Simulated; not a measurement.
Reactions of `[NH2][In]([NH2])[Cl]`.

Calculated with an electronic-structure code (gas phase, PBE0-D4/def2-TZVP geometries, no zero-point term in ΔE). CCSD(T)/CBS adds triple-zeta CCSD(T) − MP2 to the extrapolated MP2 energy (def2 sets, frozen cores). This one scheme is used for every species. def2 core potentials past Kr. For Br, In outer-core shells are correlated without core-valence functions, which leaves a few kJ/mol of doubt a bond. Scalar relativity is left out up to krypton. One conformer a species, not always the lowest.

(1) Order these by ΔE at CCSD(T)/CBS, lowest first. (Best estimate.)
A. `[NH2][In]([NH2])[Cl]` + `CO[SiH3]` → `[NH2][InH][Cl]` + `CO[SiH2]N`
B. `[NH2][In]([NH2])[Cl]` + HBr → `[NH2][In]([NH2])[Br]` + HCl
C. `[NH2][In]([NH2])[Cl]` + `BN(C)[SiH2]C` → `[CH3][In]([NH2])[Cl]` + `BN(C)[SiH2]N`
D. `[NH2][In]([NH2])[Cl]` + `C[CH2][In]([Cl])[CH](C)C` → `C[CH](C)[In]([NH2])[NH2]` + `C[CH2][In]([Cl])[Cl]`
E. `[NH2][In]([NH2])[Cl]` + CH₄ → `[CH3][In]([NH2])[NH2]` + HCl
F. `[NH2][In]([NH2])[Cl]` + `ClCC1CO1` → `[NH2][In]([Cl])[Cl]` + `NCC1CO1`
G. `[NH2][In]([NH2])[Cl]` + H₂ → `[NH2][InH][NH2]` + HCl
H. `[NH2][In]([NH2])[Cl]` + H₂S → `[NH2][In]([NH2])[SH]` + HCl

Largest T1 diagnostic: 0.015, for `[NH2][InH][NH2]`.

Results:

(1) F (-21.0 kcal/mol), A (-14.9 kcal/mol), C (-9.3 kcal/mol), B (-4.8 kcal/mol), D (+1.6 kcal/mol), H (+7.7 kcal/mol), G (+24.5 kcal/mol), E (+34.1 kcal/mol).

Wall-clock times of runs on species here (2 to 19 atoms): PBE0-D4/def2-TZVP relaxation (22 runs), 0.15 to 88 s each on 2 to 4 threads, plus one NVIDIA H100 GPU for 4 of the runs; PBE0-D4/def2-TZVP vibrational analysis (17 runs), 0.15 s to 3.9 min each on 2 to 4 threads, plus one NVIDIA H100 GPU for one of the runs. They ran on various AMD EPYC and Arm Neoverse processors (where recorded). Some hosts and some GPUs were shared, and the program was a development build.
